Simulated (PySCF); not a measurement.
**Nuclear quadrupole coupling in `CSC(=C=S)CC(=O)[SiH2]O`**

Species: C₅H₈O₂S₂Si.
Z-matrix (Å and degrees, GFN2-xTB geometry), rows numbered from 1:
```
C 
S   1  1.8211
C   2  1.7993  1  100.76
C   3  1.2994  2  112.21  1    76.79
S   4  1.5594  3  174.74  2    -8.66
C   3  1.4937  2  118.87  1  -101.86
C   6  1.5169  3  114.02  2    84.91
O   7  1.2091  6  123.03  3    -0.65
Si  7  1.9186  6  117.11  3   179.56
O   9  1.6245  7  102.82  6     2.33
H   1  1.0854  2  108.95  3    44.23
H   1  1.0851  2  106.47  3   163.86
H   1  1.0860  2  109.31  3   -77.02
H   6  1.0927  3  109.78  2   -35.07
H   6  1.0927  3  110.95  2  -153.75
H   9  1.4602  7  109.17  6   121.29
H   9  1.4603  7  109.13  6  -116.65
H  10  0.9537  9  123.08  7   179.85
```

Field gradients from the PBE0/pcSseg-1 density (PySCF, non-relativistic), principal values in atomic units, ordered |Vxx| ≤ |Vyy| ≤ |Vzz|:

```
atom      Vxx      Vyy      Vzz
  S2   0.5711   2.5551  -3.1262
  S5   0.8733   1.1537  -2.0269
  O8   0.4540   1.5736  -2.0276
 O10  -0.3745  -1.1525   1.5270
```

Problem. Find the asymmetry η = (Vxx − Vyy)/Vzz and the couplings χ = eQV/h (234.96 MHz × Q in barn × V in au), with Q(33S) = −0.0678 b, Q(17O) = −0.0256 b.

Solution. 
```json
{"atom": "S2", "environment": "sulfide sulfur", "nucleus": "33S", "η": "0.63", "χzz (MHz)": "49.80", "χxx (MHz)": "-9.10", "χyy (MHz)": "-40.70"}
{"atom": "S5", "environment": "sulfur bonded to C", "nucleus": "33S", "η": "0.14", "χzz (MHz)": "32.29", "χxx (MHz)": "-13.91", "χyy (MHz)": "-18.38"}
{"atom": "O8", "environment": "carbonyl oxygen", "nucleus": "17O", "η": "0.55", "χzz (MHz)": "12.20", "χxx (MHz)": "-2.73", "χyy (MHz)": "-9.47"}
{"atom": "O10", "environment": "silanol oxygen", "nucleus": "17O", "η": "0.51", "χzz (MHz)": "-9.19", "χxx (MHz)": "2.25", "χyy (MHz)": "6.93"}
```

Problem. What is Vzz at S2 in SI units (1 au = 9.71736 × 10²¹ V/m²)?

Solution. -3.1262 au = -30.379 × 10²¹ V/m².

Problem. And the gradient at the other heavy atoms, for which no coupling is worked out here?

Solution. 
```csv
atom,environment,Vzz (au),η
C1,S-methyl carbon,0.316,0.25
C3,outer carbon of cumulated double bonds,0.222,0.27
C4,central carbon of cumulated double bonds,0.543,0.77
C6,sp3 carbon next to a carbonyl,0.124,0.05
C7,carbonyl carbon,0.594,0.17
Si9,oxygen-bound silicon,0.448,0.46
```

Problem. What couplings would deuterons (Q(2H) = 0.00286 b) have in place of the hydrogens, at this geometry?

Solution. 
| atom | bonded to | bond length (Å) | Vzz (au) | η | χzz (kHz) |
| --- | --- | --- | --- | --- | --- |
| H11 | C1 | 1.085 | 0.3027 | 0.04 | 203 |
| H12 | C1 | 1.085 | 0.3185 | 0.05 | 214 |
| H13 | C1 | 1.086 | 0.3140 | 0.04 | 211 |
| H14 | C6 | 1.093 | 0.2984 | 0.05 | 200 |
| H15 | C6 | 1.093 | 0.3003 | 0.05 | 202 |
| H16 | Si9 | 1.460 | 0.1606 | 0.03 | 108 |
| H17 | Si9 | 1.460 | 0.1606 | 0.03 | 108 |
| H18 | O10 | 0.954 | 0.5109 | 0.06 | 343 |

Isolated species at its GFN2-xTB geometry (one conformer only). GFN2-xTB bond lengths can be off by several hundredths of an ångström, more for odd bonds, and the gradients follow them. With a basis this small, the couplings can be 20 % off.

Run time: the PBE0/pcSseg-1 NMR shielding run behind this (18 atoms in its input) took 59 s (wall time) on one thread of Arm Neoverse V2, with a peak memory of 1.1 GiB. The host was shared, so the time is rough.
